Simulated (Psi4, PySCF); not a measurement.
PySCF was given this input:
```python
from pyscf import gto, scf, dft

mol = gto.M(
    atom='''
C    -0.07943100    0.61048000   -0.06917100
O     0.08695300    1.81600400   -0.06917100
O    -1.31588000    0.04088400   -0.06917100
H    -1.94707700    0.78950200   -0.06917100
C     0.99434500   -0.43682800   -0.06917100
H     1.96875800    0.04778500   -0.06917100
H     0.88923000   -1.07243300    0.81257600
H     0.88923000   -1.07243300   -0.95091800
H    -1.48613000   -0.72296300    0.55336600
''',
    basis='6-31g*',
    charge=1,
    verbose=3,
)

mf = dft.RKS(mol)
mf.xc = 'pbe'
mf.grids.atom_grid = (99, 590)
mf.grids.prune = None
mf.kernel()
```

Question: Convert this to an input for Psi4.

Answer: One answer among several that fit: 
```
memory 2 GB

molecule mol {
1 1
C    -0.079431    0.610480   -0.069171
O     0.086953    1.816004   -0.069171
O    -1.315880    0.040884   -0.069171
H    -1.947077    0.789502   -0.069171
C     0.994345   -0.436828   -0.069171
H     1.968758    0.047785   -0.069171
H     0.889230   -1.072433    0.812576
H     0.889230   -1.072433   -0.950918
H    -1.486130   -0.722963    0.553366
}

set {
  basis 6-31g*
  reference rks
  scf_type pk
  puream true
  d_convergence 1e-8
  dft_radial_points 99
  dft_spherical_points 590
}

energy('pbe')
print_variables()
```

Both were run: PySCF gave -229.066023 Eh and Psi4 -229.066024 Eh, 0.000 mEh apart.
